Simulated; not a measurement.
trans-[VBr2(acac)2]- (C10H14Br2O4V⁻): single points at one geometry.

```yaml
crystal:
  periodic: [false, false, false]
  atoms:
    - {symbol: V, position_ang: [0.004277, -0.004625, 0.004879]}
    - {symbol: Br, position_ang: [-0.062491, -0.088754, 2.528129]}
    - {symbol: Br, position_ang: [0.073629, 0.079727, -2.518730]}
    - {symbol: O, position_ang: [1.990594, -0.026619, 0.059887]}
    - {symbol: C, position_ang: [2.789374, 0.968521, 0.013653]}
    - {symbol: C, position_ang: [4.263091, 0.611520, 0.001988]}
    - {symbol: C, position_ang: [2.394993, 2.326723, -0.020283]}
    - {symbol: C, position_ang: [1.046704, 2.754372, 0.012431]}
    - {symbol: C, position_ang: [0.725549, 4.236210, -0.011183]}
    - {symbol: O, position_ang: [0.032898, 1.980719, 0.067981]}
    - {symbol: H, position_ang: [4.922662, 1.499459, -0.037036]}
    - {symbol: H, position_ang: [4.501377, 0.016584, 0.908017]}
    - {symbol: H, position_ang: [4.472278, -0.039797, -0.871874]}
    - {symbol: H, position_ang: [3.181505, 3.094169, -0.052136]}
    - {symbol: H, position_ang: [1.629621, 4.874337, -0.033163]}
    - {symbol: H, position_ang: [0.114414, 4.493267, 0.878631]}
    - {symbol: H, position_ang: [0.100865, 4.455995, -0.901973]}
    - {symbol: O, position_ang: [-1.980441, 0.024926, -0.048267]}
    - {symbol: C, position_ang: [-2.784609, -0.965949, -0.005508]}
    - {symbol: C, position_ang: [-4.255909, -0.600136, 0.015007]}
    - {symbol: C, position_ang: [-2.396659, -2.326155, 0.017374]}
    - {symbol: C, position_ang: [-1.050213, -2.759453, -0.017858]}
    - {symbol: C, position_ang: [-0.736885, -4.243101, -0.010268]}
    - {symbol: O, position_ang: [-0.032364, -1.990097, -0.063268]}
    - {symbol: H, position_ang: [-4.921468, -1.484411, 0.026013]}
    - {symbol: H, position_ang: [-4.461604, 0.024078, 0.909443]}
    - {symbol: H, position_ang: [-4.488925, 0.025505, -0.871328]}
    - {symbol: H, position_ang: [-3.186776, -3.090143, 0.042676]}
    - {symbol: H, position_ang: [-1.644417, -4.876183, 0.014793]}
    - {symbol: H, position_ang: [-0.103839, -4.475474, 0.871301]}
    - {symbol: H, position_ang: [-0.137201, -4.495225, -0.909319]}
basis:
  gaussian: {orbitals: 6-31G}
total_charge: -1
magnetization: {spin_polarized: true, initial_magnetization: 2}
hamiltonian: {xc: hf}
scf: {omitted_lower_state_checks: [starts]}
output: {orbitals: {seedname: orbitals}}
```

The file start.molden holds the orbitals of an earlier run on this structure, at another level or in another basis.

```sh
$ dft run in.yaml --threads 2 --pin off --events-out ev --progress --plain --max-ram 32768MiB --backend cuda --devices 0, --max-vram 18GiB
```

Output, abridged:

```
Functional definition: HF
2934 factors; integrals over basis functions are off by at most 3.8e-4 eV
mean field evaluation 1: about -184271.9465 eV, gradient 6.6e1 eV
mean field evaluation 2: about -184271.9775 eV, gradient 6.6e1 eV
mean field evaluation 4: about -184257.0143 eV, gradient 1.2e2 eV
mean field evaluation 8: about -184310.0776 eV, gradient 1.5e0 eV
mean field evaluation 16: about -184310.1913 eV, gradient 1.1e-1 eV
mean field evaluation 32: about -184310.2185 eV, gradient 1.3e-5 eV
mean field -184310.21846839 eV, -6773.2755987601 hartree, gradient 6.5e-6 eV, S^2 2.007406; 0 other end points of the search recorded, 0 dependent functions left out
reference -184310.21846839 eV, -6773.2755987601 hartree; 101, 99 occupied and 140, 142 virtual orbitals, 2934 factors
Total energy: -184310.21846839 eV, -6773.2755987601 hartree
Checks for a lower state left out: starts
```

It took 10 s on 2 threads of AMD EPYC 7R13 on a shared host and a share (18 GiB) of an NVIDIA H100 80GB HBM3.

The first input with `gaussian: {orbitals: def2-SVP, initial_orbitals: start.molden}`, `hamiltonian: {xc: pbe}`, `correlation: {method: rpa}` and without the key `output` (abridged; 17 s):

```
Functional definition: PBE
mean field -184492.74541728 eV, -6779.9833404106 hartree, gradient 2.0e-6 eV, S^2 2.022887
37 core orbitals not correlated: weight in the atoms' cores, before any rotation towards them, 1.000 or more for the frozen orbitals, at most 0.000 for the correlated occupied ones
Total energy: -184417.75383731 eV, -6777.2274506781 hartree
Checks for a lower state left out: starts
```

Geometry: PBE-D4/def2-SVP.

The 6-31G sets use Cartesian d functions. Correlated methods freeze 37 core orbitals; core or outer-core shells of V, Br are correlated, in sets that lack core-valence functions.
